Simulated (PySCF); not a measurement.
Estimate the missing entries of this data sheet.

C2H11NSSi3.
Atom-mapped SMILES: `[H]/[N:1]=[CH:2]\[CH2:3][S:4][SiH2:5][SiH2:6][SiH3:7]` (hydrogens: H8 on N1; H9 on C2; H10, H11 on C3; H12, H13 on Si5; H14, H15 on Si6; H16, H17, H18 on Si7)

Conformer (atom-mapped SMILES and torsion angles): `[H]/[N:1]=[CH:2]\[CH2:3][S:4][SiH2:5][SiH2:6][SiH3:7]`: N1–C2–C3–S4 -16°, C2–C3–S4–Si5 -67°, C3–S4–Si5–Si6 -38°, S4–Si5–Si6–Si7 -168°.

```json
{"property": "point group of the GFN2-xTB geometry", "level": "GFN2-xTB", "value": "C1"}
{"property": "rotational constants A, B, C of the GFN2-xTB geometry", "level": "GFN2-xTB", "value": "2.148, 0.543, 0.500 GHz"}
{"property": "dipole moment", "level": "wB97X-D/def2-SVPD", "value": "2.48 D"}
{"property": "HOMO energy", "level": "wB97X-D/def2-SVPD", "value": "-8.94 eV"}
{"property": "LUMO energy", "level": "wB97X-D/def2-SVPD", "value": "?"}
{"property": "lowest singlet excitation", "level": "TDDFT wB97X-D/def2-SVPD", "value": "?"}
{"property": "strongest line among the 8 lowest singlet transitions", "level": "TDDFT wB97X-D/def2-SVPD", "value": "S6 at 6.62 eV (187 nm, f = 0.205)"}
{"property": "lowest triplet excitation (Tamm–Dancoff)", "level": "TDA wB97X-D/def2-SVPD", "value": "4.48 eV"}
{"property": "static isotropic polarisability", "level": "wB97X-D/def2-SVPD", "value": "?"}
{"property": "electronic spatial extent ⟨r²⟩ about the centre of nuclear charge", "level": "wB97X-D/def2-SVPD", "value": "2328 bohr²"}
{"property": "13C chemical shifts (computed TMS as zero) by class", "level": "GIAO PBE0/pcSseg-1", "value": "167.7 (C2), 41.3 (C3) ppm"}
{"property": "1H chemical shifts (computed TMS as zero) by class", "level": "GIAO PBE0/pcSseg-1", "value": "12.02 (H8), 7.83 (H9), 4.59 (H12/H13), 3.45 (H16/H17/H18), 3.37 (H14/H15), 3.24 (H10/H11) ppm"}
{"property": "isotropic shieldings of nuclei other than C and H, by class", "level": "GIAO PBE0/pcSseg-1", "value": "?"}
```

Gas-phase values; electronic properties from PySCF, density fitting. Geometry: GFN2-xTB, one conformer, isolated molecule. GFN2-xTB frequencies show an imaginary mode (23i cm⁻¹), so this geometry is no minimum at that level. NMR classes are plain means over equivalent atoms (diastereotopic ones count apart unless rotation or inversion swaps them), as if these changed places fast; in this geometry the members of some classes differ.

(1) The lowest singlet excitation?

(2) What are the isotropic shieldings of nuclei other than C and H, by class?

(3) What is the LUMO energy?

(4) Give the static isotropic polarisability.

Results:

(1) 5.25 eV (236 nm, f = 0.003).

(2) -99 (N1), 401 (Si5), 471 (Si7), 484 (Si6), 712 (S4) ppm.

(3) 0.69 eV.

(4) 138.2 au.

The dipole matches unit charges of opposite sign 0.52 Å apart (1 e·Å = 4.8032 D). With B = h/(8π²I), that is 505.379 GHz u Å² over I, the principal moments of inertia are 235.2, 931.0 and 1010.2 u Å² (most abundant isotopes); the inertial defect Ic − Ia − Ib is -156.0 u Å² (zero for a rigid planar frame, negative otherwise). The vertical singlet–triplet gap S1 − T1 is 0.77 eV (TDDFT singlet less Tamm–Dancoff triplet).

Wall times with 18 atoms in the input: PBE0/pcSseg-1 NMR shielding, 66 s; TDDFT wB97X-D/def2-SVPD, 2.3 min. They ran on one thread of Arm Neoverse N1. Each time covers all that its run computed. The hosts were shared, so the times are rough.
